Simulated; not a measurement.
`CC#C[SiH2]C` + `NC(O)O` → `COC(N)O` + `CC#C[SiH3]`  (substitution at a C–Si bond)

Computed with an electronic-structure code on PBE0-D4/def2-TZVP structures; ΔE is electronic, products minus reactants. CCSD(T)/CBS is the MP2 limit (def2-TZVPP, def2-QZVPP) plus CCSD(T) − MP2 in def2-TZVPP, frozen cores. DFT in def2-TZVPP. B3LYP here is the variant with VWN-RPA as its local correlation; programs differ in this. Each species was taken in one conformer, which may not be the lowest.

(1) Is it downhill or uphill in electronic energy at CCSD(T)/CBS, and by how much? (Best estimate.)

(2) What do these levels give: PBE0-D4, B3LYP-D4, PBE, r2SCAN, B3LYP, HF/def2-TZVPP, MP2/def2-TZVPP, SCS-MP2/def2-TZVPP, CCSD(T)/def2-TZVPP, HF/def2-QZVPP, MP2/def2-QZVPP, CCSD/CBS(def2)? (An estimate is asked.)

Largest T1 diagnostic among the species: 0.012.

## Answers

(1) The program gave: Uphill: ΔE = +92.1 kJ/mol.

(2) Computed: PBE0-D4 91.6, B3LYP-D4 85.2, PBE 89.6, r2SCAN 90.8, B3LYP 84.8, HF/def2-TZVPP 78.4, MP2/def2-TZVPP 94.9, SCS-MP2/def2-TZVPP 88.0, CCSD(T)/def2-TZVPP 88.3, HF/def2-QZVPP 78.6, MP2/def2-QZVPP 97.1, CCSD/CBS(def2) 91.7 kJ/mol.

In def2-TZVPP, CCSD(T) changes the Hartree–Fock value by +9.9 kJ/mol (the triples alone add +0.4 kJ/mol) and MP2 changes it by +16.4 kJ/mol.

Wall times of runs on species here (9 to 13 atoms): PBE0-D4/def2-TZVPP single point (4 runs), 1.7 to 3.3 s each on 2 to 4 threads; PBE0-D4/def2-TZVP vibrational analysis (2 runs), 80 s to 2.7 min each on 2 threads. They ran on various Arm Neoverse and Intel Xeon processors. The hosts were shared with other jobs. The program was a development build.
